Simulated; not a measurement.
Reactions of CH$_{7}$NO$_{2}$Si, SMILES `N[SiH](O)CO`.

Computed with an electronic-structure code on PBE0-D4/def2-TZVP structures; ΔE is electronic, products minus reactants. CCSD(T)/CBS is the MP2 limit (def2-TZVPP, def2-QZVPP) plus CCSD(T) − MP2 in def2-TZVPP, frozen cores. This one scheme is used for every species, atoms too. For atomizations the MP2-based limit and the directly extrapolated one differ by several kJ/mol either way, and by 10 to 25 for some Ge, Se and Sn compounds, so smaller differences from it don't rank the levels. DFT in def2-TZVPP. Open shells (•) are unrestricted, without spin–orbit coupling. Spin–orbit coupling would lower the free atoms: a little for C, O, Si. Each species was taken in one conformer, which may not be the lowest.

| reaction | B2PLYP (kJ/mol) |
| --- | --- |
| `N[SiH](O)CO` + `N[SiH](O)F` → `N[Si@H](F)O[Si@@H](N)O` + CH₃OH | -151 |
| `N[SiH](O)CO` + H–F → `OC[SiH](O)F` + NH₃ | -98 |
| `N[SiH](O)CO` → `N[SiH2]C(O)O` | 157 |
| `N[SiH](O)CO` → `[CH2]O`• + `N[SiH]O`• | 343 |
| `N[SiH](O)CO` → `OCO` + `N[SiH]` | 285 |
| `N[SiH](O)CO` → CH₃OH + `N[Si]O` | 110 |
| `N[SiH](O)CO` + HCl → `N[SiH](O)CCl` + H₂O | -43 |
| `N[SiH](O)CO` + H–F → `N[SiH](F)CO` + H₂O | -52 |
| `N[SiH](O)CO` → C• + 7 H• + N• + 2 O• + Si• | 4375 |
| `N[SiH](O)CO` + CH₄ → `C[SiH](N)CO` + H₂O | 116 |

Q: Give the CCSD(T)/CBS values in the same order. (Best estimate.)

A: the program gave: -151, -90, 160, 367, 298, 122, -50, -49, 4442, 107 kJ/mol.

Largest T1 diagnostic: 0.016, for `[CH2]O`•.

Wall times of runs on species here (2 to 14 atoms): PBE0-D4/def2-TZVPP single point (19 runs), 0.15 to 9 s each on 2 to 4 threads, plus one NVIDIA H100 GPU for one of the runs; PBE0-D4/def2-TZVP vibrational analysis (16 runs), 0.8 s to 4.1 min each on 2 to 4 threads. They ran on various AMD EPYC and Arm Neoverse processors (where recorded). Some hosts and some GPUs were shared, so the times are rough. The program was a development build.
